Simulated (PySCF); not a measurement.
CHOS (SMILES [OH+]=C=S), charge +1, singlet, geometry from GFN2-xTB.

The PySCF input:
```python
from pyscf import gto, scf, dft

mol = gto.Mole()
mol.atom = '''
    O    -0.05168487    0.00758199   -1.62217986
    C     0.02888989   -0.02120432   -0.40228227
    S    -0.02233192    0.02665716    1.10304489
    H     0.59745029   -0.35994452   -2.25758581
'''
mol.basis = 'cc-pvdz'
mol.charge = 1
mol.verbose = 4
mol.build()

mf = dft.RKS(mol)
mf.xc = 'wb97x_v'
mf.grids.atom_grid = (99, 590)
mf.grids.prune = None
mf.kernel()
```

**Question.** What does this run give for the number of basis functions, total energy, HOMO-LUMO gap, nuclear repulsion energy?

**Answer.** 
| Property | Value |
|---|---|
| number of basis functions | 51 |
| total energy | -511.681684 Ha |
| HOMO-LUMO gap | 11.79 eV |
| nuclear repulsion energy | 87.7285 Eh |
